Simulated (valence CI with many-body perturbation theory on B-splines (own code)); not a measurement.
**Np44+: what each term of the Hamiltonian does**

Computed by valence CI with perturbative core correlation (CI+MBPT): three valence electrons over a frozen Dirac-Fock core [Kr] 4d10, a basis of 8 s, 8 p, 9 d, 9 f, 6 g, 3 h, 2 i functions for each j, with the one-electron correlation potential Σ1, the two-electron term Σ2, the three-electron term Σ3, Breit, model QED; selected CI, second order for the rest, scaled by the run's own slope (own B-spline code, finite nucleus).

No measured spectrum was set against this ion. As an estimate, large intervals hold to a few tenths of a per cent, small ones and those within an open d or f shell to about a per cent. Core correlation moves these levels by up to 6600 cm⁻¹, and in measured spectra 5 to 20 % of such shifts remained as error; rates that hang on mixing are uncertain with them. Only levels of the ground parity were solved; by the run's estimate the other parity begins above the list, which can be wrong where configurations are misplaced.

Each rung adds one term. CI alone is the Dirac-Coulomb CI over the frozen core; QED comes last and gives the full result, which names the levels. Energies are above (4f5/2^3) J=9/2 on the same rung, in cm⁻¹.

Levels are named by their leading jj configuration (3d3/2^4 stands for four electrons in 3d with j = 3/2), which in mixed levels can hold well under half, so a name can repeat and another be missing. Letters in brackets count levels of one name in rising energy.

| Level | CI alone | Σ1 | Σ2 | Σ3 | Breit | QED | Full |
| --- | --- | --- | --- | --- | --- | --- | --- |
| (4f5/2^3) J=3/2 | 59860 | +103 | -4385 | +583 | +2211 | +7 | 58378 |
| (4f5/2^3) J=5/2 | 96890 | +212 | -4789 | +273 | +2182 | +35 | 94803 |
| (4f5/2^2 4f7/2) J=11/2 [a] | 111334 | +1107 | +1678 | +129 | -4501 | +451 | 110197 |
| (4f5/2^2 4f7/2) J=9/2 [a] | 144297 | +1126 | +314 | -238 | -3760 | +437 | 142176 |
| (4f5/2^2 4f7/2) J=13/2 | 163719 | +1290 | +564 | +140 | -6896 | +500 | 159316 |
| (4f5/2^2 4f7/2) J=5/2 [a] | 165483 | +1188 | -2099 | +173 | -2064 | +452 | 163133 |
| (4f5/2^2 4f7/2) J=3/2 [a] | 166082 | +1195 | -2026 | +1128 | -1671 | +454 | 165161 |
| (4f5/2^2 4f7/2) J=7/2 [a] | 169191 | +1199 | -900 | -270 | -3270 | +454 | 166405 |
| (4f5/2^2 4f7/2) J=15/2 | 195392 | +1332 | -1051 | +146 | -8345 | +497 | 187971 |
| (4f5/2^2 4f7/2) J=7/2 [b] | 194500 | +1286 | -3179 | +227 | -2136 | +478 | 191175 |
| (4f5/2^2 4f7/2) J=1/2 | 214536 | +1246 | -4918 | +1174 | -1804 | +457 | 210690 |
| (4f5/2^2 4f7/2) J=3/2 [b] | 216216 | +1266 | -5278 | +833 | -1600 | +454 | 211890 |
| (4f5/2^2 4f7/2) J=5/2 [b] | 215996 | +1237 | -5261 | +691 | -1144 | +439 | 211959 |
| (4f5/2^2 4f7/2) J=11/2 [b] | 219282 | +1323 | -3834 | +854 | -5297 | +477 | 212805 |
| (4f5/2^2 4f7/2) J=9/2 [b] | 235082 | +1504 | -4325 | +237 | -4677 | +544 | 228365 |
| (4f5/2 4f7/2^2) J=13/2 [a] | 252180 | +2160 | +2082 | +100 | -8866 | +859 | 248514 |
| (4f5/2 4f7/2^2) J=9/2 [a] | 280675 | +2258 | +558 | -244 | -7443 | +886 | 276690 |
| (4f5/2 4f7/2^2) J=15/2 | 289973 | +2330 | +579 | +275 | -11207 | +913 | 282863 |
| (4f5/2 4f7/2^2) J=7/2 [a] | 286776 | +2284 | +199 | -171 | -6403 | +889 | 283574 |
| (4f5/2 4f7/2^2) J=11/2 [a] | 291218 | +2276 | +1049 | -505 | -8483 | +886 | 286440 |
| (4f5/2 4f7/2^2) J=3/2 [a] | 296905 | +2303 | -581 | +1052 | -5483 | +892 | 295088 |
| (4f5/2^2 4f7/2) J=7/2 [c] | 316992 | +1851 | -6517 | +383 | -3570 | +658 | 309797 |
| (4f5/2 4f7/2^2) J=5/2 [a] | 315260 | +2365 | -716 | +489 | -6341 | +909 | 311966 |
| (4f5/2 4f7/2^2) J=9/2 [b] | 323178 | +2293 | -3201 | +360 | -6526 | +874 | 316977 |
| (4f5/2 4f7/2^2) J=11/2 [b] | 333734 | +2443 | -1636 | +390 | -9174 | +933 | 326689 |
| (4f5/2 4f7/2^2) J=1/2 | 331106 | +2379 | -2776 | +1471 | -5597 | +906 | 327488 |
| (4f5/2 4f7/2^2) J=13/2 [b] | 342242 | +2393 | -1712 | +1091 | -10319 | +906 | 334601 |
| (4f5/2 4f7/2^2) J=17/2 | 353451 | +2422 | -2440 | +376 | -12961 | +913 | 341761 |
| (4f5/2 4f7/2^2) J=3/2 [b] | 349984 | +2434 | -4611 | +868 | -5634 | +916 | 343957 |
| (4f5/2 4f7/2^2) J=5/2 [b] | 361631 | +2417 | -3877 | +90 | -5032 | +900 | 356128 |
| (4f5/2 4f7/2^2) J=7/2 [b] | 396407 | +2179 | -9217 | +473 | -4153 | +771 | 386459 |

The middle columns are the shifts that each term adds.

Task: How does the ionisation energy move along the ladder, and which term matters most?

Result: CI alone 2145.2, + Σ1 2149.2, + Σ2 2156.5, + Σ3 2156.6, + Breit 2155.8, + QED 2156.0 eV. The largest step is Σ2, 7.3 eV. NIST lists 2140 ± 110 eV (theoretical).

Cost: the calculation behind this needed 81 s of wall time on one thread of Intel Xeon at 2.3 GHz. The host was shared with other jobs.
